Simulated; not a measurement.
The dubnium ion Db8+, configuration [Rn] 5f11 (the NIST ground configuration). Calculated with a radial shooting solver on a logarithmic mesh with Libxc functionals: Dirac Kohn-Sham, relativistic LDA (MacDonald-Vosko exchange, VWN5 correlation), spin-unpolarised, spherical densities, finite nucleus; open shells fill j = l - 1/2 first; Fermi nuclear charge, rms radius 5.96 fm (estimated from 0.836 A^(1/3) + 0.57 fm).

Unscreened Slater integrals over Kohn-Sham orbitals (hartree). Large and small components are both included.

integral           value
F0(6p3/2,6p3/2)  0.67768
F2(6p3/2,6p3/2)  0.37531
F0(6p3/2,5f7/2)  0.78614
F2(6p3/2,5f7/2)  0.32542
G2(6p3/2,5f7/2)  0.16062
G4(6p3/2,5f7/2)  0.12857
F0(6p3/2,5f5/2)  0.78971
F2(6p3/2,5f5/2)  0.32119
G2(6p3/2,5f5/2)  0.15232
G4(6p3/2,5f5/2)  0.12299
F0(6p3/2,6p1/2)  0.72304
G2(6p3/2,6p1/2)  0.35805
F0(5f7/2,5f7/2)   1.0712
F2(5f7/2,5f7/2)  0.54625
F4(5f7/2,5f7/2)  0.36331
F6(5f7/2,5f7/2)  0.26949
F0(5f7/2,5f5/2)   1.0822
F2(5f7/2,5f5/2)  0.55150
F4(5f7/2,5f5/2)  0.36680
G2(5f7/2,5f5/2)  0.55021
G4(5f7/2,5f5/2)  0.36608
G6(5f7/2,5f5/2)  0.27159
F0(5f7/2,6p1/2)  0.87930
G4(5f7/2,6p1/2)  0.19662
F0(5f5/2,5f5/2)   1.0937
F2(5f5/2,5f5/2)  0.55734
F4(5f5/2,5f5/2)  0.37082
F0(5f5/2,6p1/2)  0.88445
G2(5f5/2,6p1/2)  0.24958
F0(6p1/2,6p1/2)  0.78584

Cost: the calculation behind this took 0.16 s on one thread (processor not recorded).
